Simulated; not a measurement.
W(C(OH)H)(CO)5 (C₆H₂O₆W). The state is a singlet with charge 0. Geometry PBE0-D4/def2-SVP; atoms count from 1.

```xyz
15

W     0.2436    0.3584   -0.0253
C    -0.8585   -1.4258   -0.1902
O    -1.5913   -1.9865    0.7474
H    -0.8893   -2.0309   -1.1228
H    -2.0087   -2.8079    0.4470
C     1.3527    2.1236    0.1007
O     1.9586    3.0913    0.1759
C     1.0112   -0.2842    1.7879
O     1.4188   -0.6492    2.7920
C    -0.5584    0.9794   -1.8259
O    -1.0040    1.3127   -2.8266
C    -1.3094    1.2205    1.0383
O    -2.1700    1.6832    1.6326
C     1.7796   -0.5405   -1.0725
O     2.6251   -1.0440   -1.6585
```

In the def2 sets W takes a core potential; there is no spin–orbit coupling.

(1) Estimate the Mulliken populations from the PBE0/def2-TZVP orbitals of the program.

(2) And the Mayer bond orders between heavy atoms (over 0.3)?

Answers

(1) 
```tsv
atom	charge (e)	d electrons
W1	0.22	4.72
C2	-0.25	–
O3	-0.27	–
H4	0.13	–
H5	0.33	–
C6	0.00	–
O7	-0.09	–
C8	0.08	–
O9	-0.09	–
C10	0.06	–
O11	-0.09	–
C12	0.08	–
O13	-0.09	–
C14	0.06	–
O15	-0.09	–
```
Mulliken values depend strongly on the basis.

(2) W1–C2 1.06 (2.10 Å); W1–C6 0.93 (2.09 Å); W1–C8 0.93 (2.07 Å); W1–C10 0.95 (2.07 Å); W1–C12 0.93 (2.07 Å); W1–C14 0.96 (2.06 Å); C2–O3 1.34 (1.32 Å); C6–O7 2.29 (1.14 Å); C8–O9 2.30 (1.14 Å); C10–O11 2.28 (1.15 Å); C12–O13 2.29 (1.14 Å); C14–O15 2.28 (1.15 Å).
